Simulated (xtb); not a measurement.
Here is a job for xtb.
```
$ xtb mol.xyz --gfn 2 --chrg -1 --vipea --json

# file mol.xyz
2

C     -0.00000000    -0.00000000    -0.64624071
N      0.00000000     0.00000000     0.55392061
```

### Question
What does this run give for the vertical electron affinity (with the method's empirical shift), vertical ionisation energy (with the method's empirical shift)?

### Answer

```yaml
vertical electron affinity (with the method's empirical shift): -15.30 eV
vertical ionisation energy (with the method's empirical shift): 1.32 eV
```

Both values are for the anion CN⁻. The affinity is that for a second extra electron, which the free dianion doesn't bind. Its large negative value comes mostly from the minimal basis, which forces this electron to stay on the molecule, and partly from the empirical shift of 4.85 eV. It isn't a physical attachment energy. The ionisation energy is also well below the measured one for CN⁻.
